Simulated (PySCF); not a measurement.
Al2(mu-F)2(Br)4 (Al2Br4F2), SMILES [F][Al]([Br])[Br].[F][Al]([Br])[Br] (of the two monomers; the molecule is their bridged dimer), neutral, multiplicity 1. Atoms are numbered in the order given.

```xyz
8

Al     0.0000     0.0000     1.4113
Al     0.0000     0.0000    -1.4113
F     -1.1719     0.0000     0.0000
Br     0.0000     1.9855     2.4370
Br     0.0000    -1.9855     2.4370
F      1.1719     0.0000     0.0000
Br     0.0000     1.9855    -2.4370
Br     0.0000    -1.9855    -2.4370
```
Charge 0, spin multiplicity 1.

The structure is a stationary point at B3LYP-D3(BJ)/def2-SVP. The isomer is the one that the SMILES or the coordinates give; other isomers of the formula were not compared.

Calculation: TDA-CAM-B3LYP/def2-SVPD run with PySCF.

Vertical excitations. The molecule is in vacuum. State labels are in the subgroup D2h.

Computed lowest excited states:
```
state  symmetry  energy (eV)  λ (nm)      f                            main pairs
-----  --------  -----------  ------  -----  ------------------------------------
S1          B3g         6.62     187  0.000    HOMO→LUMO 76 %, HOMO−1→LUMO+1 16 %
S2          B2u         6.73     184  0.077    HOMO−1→LUMO 70 %, HOMO→LUMO+1 20 %
S3          B1g         6.78     183  0.000  HOMO−2→LUMO 71 %, HOMO−3→LUMO+1 20 %
S4           Au         6.78     183  0.000  HOMO−3→LUMO 70 %, HOMO−2→LUMO+1 21 %
S5          B1u         7.08     175  0.179  HOMO−4→LUMO 75 %, HOMO−7→LUMO+1 16 %
S6          B2g         7.11     174  0.000  HOMO−5→LUMO 74 %, HOMO−6→LUMO+1 16 %
T1          B3g         6.28     197      0    HOMO→LUMO 67 %, HOMO−1→LUMO+1 20 %
T2          B2u         6.34     196      0    HOMO−1→LUMO 62 %, HOMO→LUMO+1 25 %
```
Triplets are in the Tamm–Dancoff approximation.
